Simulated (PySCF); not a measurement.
## ¹⁵N chemical shifts

[PySCF: shielding tensors at PBE0/pcSseg-1 (GIAO); geometry: GFN2-xTB; one averaged value for each set of equivalent atoms; a single conformation; relativity neglected; in vacuum]

Shieldings were converted by a linear fit to measured shifts: ¹⁵N (scatter 6.3 ppm rms vs CH3NO2, solution or neat liquid). A few per cent of atoms miss by over 2 rms, more outside the fitted compound classes.

Q: Give the ¹⁵N shifts of `CC[Si@H](P)N[SiH3]`, `C#C[Si@@H]([SiH2]N)[C@H](C)C=O`, `C=C[SiH2]C[C@@H](C#N)O[SiH3]`, `C=C[C@@H]1C[P@@]1(CO)=NC`, `C#C[Si@@H]([SiH2]N)[C@@H](C)C=O`.

A: 
```json
{"compound": "CC[Si@H](P)N[SiH3]", "environment": "nitrogen bonded to 2 Si, H", "δ (ppm)": "-390.1"}
{"compound": "C#C[Si@@H]([SiH2]N)[C@H](C)C=O", "environment": "nitrogen bonded to Si, 2 H", "δ (ppm)": "-389.8"}
{"compound": "C=C[SiH2]C[C@@H](C#N)O[SiH3]", "environment": "nitrile nitrogen", "δ (ppm)": "-112.8"}
{"compound": "C=C[C@@H]1C[P@@]1(CO)=NC", "environment": "nitrogen bonded to C, P", "δ (ppm)": "-396.4"}
{"compound": "C#C[Si@@H]([SiH2]N)[C@@H](C)C=O", "environment": "nitrogen bonded to Si, 2 H", "δ (ppm)": "-397.8"}
```

Q: Order these by ¹⁵N shift, lowest first.
A. [SiH3]CCN[SiH2]P
B. CN[Si@@H]1CC[C@H](F)[SiH2]1
C. C=CC[SiH2][C@@H](C#N)O[SiH3]

A: B (-384.9 ppm, nitrogen bonded to C, Si, H), A (-346.6 ppm, nitrogen bonded to C, Si, H), C (-101.9 ppm, nitrile nitrogen).

Time and hardware: 8 timed runs behind this (PBE0/pcSseg-1 NMR shielding; inputs of 18 to 21 atoms) took 28 s to 2.1 min of wall time each (median 57 s), on one thread of Arm Neoverse N1 or Arm Neoverse V1 (where recorded). Some hosts were shared with other jobs.
